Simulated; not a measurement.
Reactions of C2H6AlClO2, SMILES `C[O][Al]([OH])[CH2]Cl`.

Isolated molecules relaxed with PBE0-D4/def2-TZVP; ΔE leaves out vibrations. CBS: MP2 limit from def2 TZ/QZ plus the TZ coupled-cluster correction, frozen cores. This one scheme is used for every species. DFT in def2-TZVPP. B3LYP here is the variant with VWN-RPA as its local correlation; programs differ in this. Elements past krypton have def2 core potentials. For Br, Ge, I, Sn outer-core shells are correlated without core-valence functions, which leaves a few kJ/mol of doubt a bond. Scalar relativity is left out up to krypton. Each species was taken in one conformer, which may not be the lowest. Close contacts that the SMILES don't draw, and that count in the energies: Cl···Al 2.60 Å in `[CH3][Al]([OH])[CH2]Cl`; Cl···Al 2.55 Å in `C[O][AlH][CH2]Cl`.

```
                                                                                   reaction  CCSD(T)/CBS(def2) (kcal/mol)
                            `C[O][Al]([OH])[CH2]Cl` + `CF` → `C[O][Al]([CH3])[OH]` + `FCCl`                          -4.3
        `C[O][Al]([OH])[CH2]Cl` + `[CH3][Sn][F]` → `[CH3][Al]([OH])[CH2]Cl` + `C[O][Sn][F]`                           4.0
    `C[O][Al]([OH])[CH2]Cl` + `[OH][GeH2][Br]` → `C[O][Al]([OH])[Br]` + `[OH][GeH2][CH2]Cl`                         -15.4
                   `C[O][Al]([OH])[CH2]Cl` + `F[SiH2]I` → `C[O][AlH][CH2]Cl` + `O[SiH](F)I`                           4.8
                `C[O][Al]([OH])[CH2]Cl` + `[F][ZnH]` → `C[O][Al]([OH])[F]` + `Cl[CH2][ZnH]`                             ?
                         `C[O][Al]([OH])[CH2]Cl` + `O=CO` → `C[O][Al]([OH])[OH]` + `O=CCCl`                             ?
                          `C[O][Al]([OH])[CH2]Cl` + `FCCl` → `C[O][Al]([OH])[Cl]` + `FCCCl`                         -47.0
`C[O][Al]([OH])[CH2]Cl` + `[SiH3][SiH2][GeH3]` → `C[O][Al]([OH])[SiH3]` + `ClC[SiH2][GeH3]`                           1.0
```

Fill in the missing values. (Estimate.)

Computed: `C[O][Al]([OH])[CH2]Cl` + `[F][ZnH]` → `C[O][Al]([OH])[F]` + `Cl[CH2][ZnH]`: -18.0 kcal/mol; `C[O][Al]([OH])[CH2]Cl` + `O=CO` → `C[O][Al]([OH])[OH]` + `O=CCCl`: -21.3 kcal/mol.

Largest T1 diagnostic: 0.018, for `[F][ZnH]`.

Wall times of runs on species here (3 to 12 atoms): PBE0-D4/def2-TZVPP single point (24 runs), 0.55 to 4.4 s each on 2 to 4 threads, plus one NVIDIA H100 GPU for one of the runs; PBE0-D4/def2-TZVP relaxation (23 runs), 4.2 s to 1.8 min each on 2 to 4 threads, plus one NVIDIA H100 GPU for one of the runs; CCSD(T)/def2-TZVPP single point (22 runs), 1.5 s to 3.8 min each on 2 to 4 threads, plus one NVIDIA H100 GPU for 4 of the runs; PBE0-D4/def2-TZVP vibrational analysis (19 runs), 7.5 s to 4 min each on 2 to 4 threads. They ran on various AMD EPYC, Arm Neoverse and Intel Xeon processors (where recorded). Some hosts and some GPUs were shared, so the times are rough. The program was a development build.
